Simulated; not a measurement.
Consider the ligand exchange at the Si–C bond: `BC(F)C[SiH3]` + `CB(C)O` → `CB(C)O[SiH3]` + `BC(C)F`.

Computed with an electronic-structure code on PBE0-D4/def2-TZVP structures; ΔE is electronic, products minus reactants. CBS: MP2 limit from def2 TZ/QZ plus the TZ coupled-cluster correction, frozen cores. Functionals use def2-TZVPP. Each species was taken in one conformer, which may not be the lowest.

```
             level  ΔE (kJ/mol)
RPA@PBE/def2-TZVPP        -87.8
      MP2/def2-SVP        -74.1
```

What does CCSD(T)/CBS give? (An estimate is asked.)

The program gave: -88.6 kJ/mol. The listed levels differ from it by 0.8, 14.5 kJ/mol.

Largest T1 diagnostic among the species: 0.012.

From PBE to PBE0 (25 % exact exchange), in def2-TZVPP and without D4, ΔE moves by −7.2 kJ/mol. In def2-TZVPP, CCSD(T) changes the Hartree–Fock value by +32.5 kJ/mol (the triples alone add +4.8 kJ/mol) and MP2 changes it by +32.4 kJ/mol.

CCSD(T)/CBS has its own doubt, a few kJ/mol and more with outer-core shells, so smaller differences from it don't rank the levels.

Wall times of runs on species here (10 to 14 atoms): PBE0-D4/def2-TZVPP single point (4 runs), 2.1 to 6.5 s each; PBE0-D4/def2-TZVP vibrational analysis (4 runs), 99 s to 5.7 min each. They ran on 2 to 4 threads of Arm Neoverse V2 (where recorded). Some hosts were shared with other jobs. The program was a development build.
